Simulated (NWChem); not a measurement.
System: GaH₄OF; SMILES of its parts O.[F][GaH2]

The following NWChem deck was run.

```
start job
memory heap 200 mb stack 900 mb global 1100 mb
geometry units angstroms
  Ga     0.340442    -0.352409    -0.021110
  H      0.728400    -0.950070     1.335647
  H      1.195896    -0.340957    -1.292569
  F     -1.396401    -0.317106    -0.321893
  O      0.079502     1.718228     0.412277
  H     -0.872695     1.807625     0.264463
  H      0.457204     2.563905     0.675640
end
basis spherical
  * library 6-31g*
end
dft
  xc b3lyp
  iterations 150
end
driver
  maxiter 120
end
task dft optimize
task dft freq
```

NWChem printed, in part:

```
             Northwest Computational Chemistry Package (NWChem) 7.3.0
             --------------------------------------------------------

 CS  symmetry detected

                             Geometry "geometry" -> ""
                             -------------------------

 Output coordinates in angstroms (scale by  1.889725989 to convert to a.u.)

  No.       Tag          Charge          X              Y              Z
 ---- ---------------- ---------- -------------- -------------- --------------
    1 Ga                  31.0000     0.38721804    -0.36664241     0.00000000
    2 H                    1.0000     1.04549593    -0.56892380     1.36904077
    3 H                    1.0000     1.04549593    -0.56892380    -1.36904077
    4 F                    9.0000    -1.36023594    -0.60061868     0.00000000
    5 O                    8.0000    -0.11668574     1.70447625     0.00000000
    6 H                    1.0000    -1.08276638     1.64784151     0.00000000
    7 H                    1.0000     0.16362474     2.62567898     0.00000000

 Effective nuclear repulsion energy (a.u.)     213.0199275161

      Symmetry information
      --------------------

 Group name             Cs
 Group number              2
 Group order               2
 No. of unique centers     6

                                Z-matrix (autoz)
                                --------

 Units are Angstrom for bonds and degrees for angles

[...]

      ----------------------
      Optimization converged
      ----------------------

  Step       Energy      Delta E   Gmax     Grms     Xrms     Xmax
  ---- ---------------- -------- -------- -------- -------- --------
@   11   -2102.12053968 -7.6D-08  0.00002  0.00001  0.00021  0.00041
                                     ok       ok       ok       ok

                                Z-matrix (autoz)
                                --------

 Units are Angstrom for bonds and degrees for angles

[...]

 Rotational Constants
 --------------------
 A=   0.306076 cm-1  (  0.440365 K)
 B=   0.220722 cm-1  (  0.317563 K)
 C=   0.136682 cm-1  (  0.196650 K)

 Temperature                      =   298.15K
 frequency scaling parameter      =   1.0000

 Zero-Point correction to Energy  =   24.760 kcal/mol  (  0.039457 au)
 Thermal correction to Energy     =   28.104 kcal/mol  (  0.044787 au)
 Thermal correction to Enthalpy   =   28.696 kcal/mol  (  0.045731 au)

 Total Entropy                    =   72.911 cal/mol-K
   - Translational                =   39.928 cal/mol-K (mol. weight = 107.9503)
   - Rotational                   =   24.661 cal/mol-K (symmetry #  =        1)
   - Vibrational                  =    8.321 cal/mol-K

 Cv (constant volume heat capacity) =   17.634 cal/mol-K
   - Translational                  =    2.979 cal/mol-K
   - Rotational                     =    2.979 cal/mol-K
   - Vibrational                    =   11.675 cal/mol-K

[normal modes left out]

 ----------------------------------------------------------------------------
 Normal Eigenvalue ||           Projected Infra Red Intensities
  Mode   [cm**-1]  || [atomic units] [(debye/angs)**2] [(KM/mol)] [arbitrary]
 ------ ---------- || -------------- ----------------- ---------- -----------
    1     -441.148 ||    0.234331           5.406       228.438      32.522
    2        0.000 ||    0.007504           0.173         7.315       1.041
    3        0.000 ||    0.000377           0.009         0.367       0.052
    4        0.000 ||    0.001532           0.035         1.494       0.213
    5        0.000 ||    0.003730           0.086         3.636       0.518
    6        0.000 ||    0.000338           0.008         0.329       0.047
    7        0.000 ||    0.001385           0.032         1.350       0.192
    8      158.729 ||    0.046571           1.074        45.400       6.463
    9      274.283 ||    0.022946           0.529        22.369       3.185
   10      392.166 ||    0.000623           0.014         0.608       0.087
   11      412.662 ||    0.014404           0.332        14.042       1.999
   12      483.041 ||    0.030126           0.695        29.368       4.181
   13      539.251 ||    0.108982           2.514       106.241      15.125
   14      627.002 ||    0.092008           2.123        89.694      12.769
   15      672.669 ||    0.157300           3.629       153.344      21.831
   16      746.521 ||    0.111384           2.570       108.583      15.458
   17     1582.749 ||    0.132020           3.046       128.699      18.322
   18     1945.574 ||    0.290890           6.711       283.574      40.371
   19     1946.688 ||    0.050207           1.158        48.944       6.968
   20     3692.258 ||    0.074640           1.722        72.763      10.359
   21     3854.281 ||    0.131840           3.042       128.524      18.297
 ----------------------------------------------------------------------------

 ===============================================================================
      Negative Nuclear Hessian Mode    1  Eigenvalue =   -441.15 cm**(-1)
 -------------------------------------------------------------------------------
   Raw step length:  0.489 angstroms ;  The Raw step for this mode is:
    1 Ga                  31.0000    -0.00000000     0.00000000    -0.00188479
    2 H                    1.0000     0.00192343     0.00092095    -0.00551207
    3 H                    1.0000    -0.00192338    -0.00092096    -0.00551208
    4 F                    9.0000    -0.00000000    -0.00000000    -0.00304764
    5 O                    8.0000     0.00000000    -0.00000000     0.05068618
    6 H                    1.0000    -0.00000000     0.00000001    -0.14175502
    7 H                    1.0000     0.00000001    -0.00000001    -0.46529418

  Geometry after  100.0% step for mode  1; Step length =  0.489 angstroms
   Maximum component (any atom: x,y, or z) displacement:  0.879
    1 Ga                  31.0000     0.42440126    -0.38352518    -0.00188479
    2 H                    1.0000     1.07021522    -0.60007613     1.41341264
    3 H                    1.0000     1.06636841    -0.60191805    -1.42443678
    4 F                    9.0000    -1.37637558    -0.48135836    -0.00304764
    5 O                    8.0000    -0.12995640     1.70650810     0.05068618
    6 H                    1.0000    -1.09752875     1.59438730    -0.14175502
    7 H                    1.0000     0.12502246     2.63887036    -0.46529418

  Geometry after -100.0% step for mode  1; Step length =  0.489 angstroms
   Maximum component (any atom: x,y, or z) displacement:  0.879
    1 Ga                  31.0000     0.42440127    -0.38352518     0.00188479
    2 H                    1.0000     1.06636837    -0.60191803     1.42443677
    3 H                    1.0000     1.07021517    -0.60007612    -1.41341262
    4 F                    9.0000    -1.37637558    -0.48135836     0.00304764
    5 O                    8.0000    -0.12995640     1.70650811    -0.05068618
    6 H                    1.0000    -1.09752875     1.59438729     0.14175502
    7 H                    1.0000     0.12502244     2.63887037     0.46529418

  Geometry after   50.0% step for mode  1; Step length =  0.245 angstroms
   Maximum component (any atom: x,y, or z) displacement:  0.440
    1 Ga                  31.0000     0.42440126    -0.38352518    -0.00094240
    2 H                    1.0000     1.06925350    -0.60053661     1.41616867
    3 H                    1.0000     1.06733010    -0.60145756    -1.42168074
    4 F                    9.0000    -1.37637558    -0.48135836    -0.00152382
    5 O                    8.0000    -0.12995640     1.70650810     0.02534309
    6 H                    1.0000    -1.09752875     1.59438729    -0.07087751
    7 H                    1.0000     0.12502245     2.63887036    -0.23264709

  Geometry after  -50.0% step for mode  1; Step length =  0.245 angstroms
   Maximum component (any atom: x,y, or z) displacement:  0.440
    1 Ga                  31.0000     0.42440127    -0.38352518     0.00094240
    2 H                    1.0000     1.06733008    -0.60145756     1.42168073
    3 H                    1.0000     1.06925348    -0.60053660    -1.41616866
    4 F                    9.0000    -1.37637558    -0.48135836     0.00152382
    5 O                    8.0000    -0.12995640     1.70650810    -0.02534309
    6 H                    1.0000    -1.09752875     1.59438729     0.07087751
    7 H                    1.0000     0.12502244     2.63887037     0.23264709

  Geometry after   22.7% step for mode  1; Step length =  0.111 angstroms
   Maximum component (any atom: x,y, or z) displacement:  0.200
    1 Ga                  31.0000     0.42440127    -0.38352518    -0.00042871
    2 H                    1.0000     1.06872929    -0.60078760     1.41767093
    3 H                    1.0000     1.06785430    -0.60120656    -1.42017848
    4 F                    9.0000    -1.37637558    -0.48135836    -0.00069321
    5 O                    8.0000    -0.12995640     1.70650810     0.01152904
    6 H                    1.0000    -1.09752875     1.59438729    -0.03224349
    7 H                    1.0000     0.12502245     2.63887037    -0.10583545

  Geometry after  -22.7% step for mode  1; Step length =  0.111 angstroms
   Maximum component (any atom: x,y, or z) displacement:  0.200
    1 Ga                  31.0000     0.42440127    -0.38352518     0.00042871
    2 H                    1.0000     1.06785429    -0.60120656     1.42017847
    3 H                    1.0000     1.06872928    -0.60078760    -1.41767093
    4 F                    9.0000    -1.37637558    -0.48135836     0.00069321
    5 O                    8.0000    -0.12995640     1.70650810    -0.01152904
    6 H                    1.0000    -1.09752875     1.59438729     0.03224349
    7 H                    1.0000     0.12502244     2.63887037     0.10583545

  Geometry after   11.4% step for mode  1; Step length =  0.056 angstroms
   Maximum component (any atom: x,y, or z) displacement:  0.100
    1 Ga                  31.0000     0.42440127    -0.38352518    -0.00021436
    2 H                    1.0000     1.06851054    -0.60089234     1.41829782
    3 H                    1.0000     1.06807305    -0.60110182    -1.41955159
    4 F                    9.0000    -1.37637558    -0.48135836    -0.00034661
    5 O                    8.0000    -0.12995640     1.70650810     0.00576452
    6 H                    1.0000    -1.09752875     1.59438729    -0.01612174
    7 H                    1.0000     0.12502245     2.63887037    -0.05291772

  Geometry after  -11.4% step for mode  1; Step length =  0.056 angstroms
   Maximum component (any atom: x,y, or z) displacement:  0.100
    1 Ga                  31.0000     0.42440127    -0.38352518     0.00021436
    2 H                    1.0000     1.06807304    -0.60110182     1.41955159
    3 H                    1.0000     1.06851054    -0.60089234    -1.41829781
    4 F                    9.0000    -1.37637558    -0.48135836     0.00034661
    5 O                    8.0000    -0.12995640     1.70650810    -0.00576452
    6 H                    1.0000    -1.09752875     1.59438729     0.01612174
    7 H                    1.0000     0.12502245     2.63887037     0.05291772
```

Level: B3LYP/6-31G* (spherical d). The optimisation ended at a saddle point (imaginary frequency).
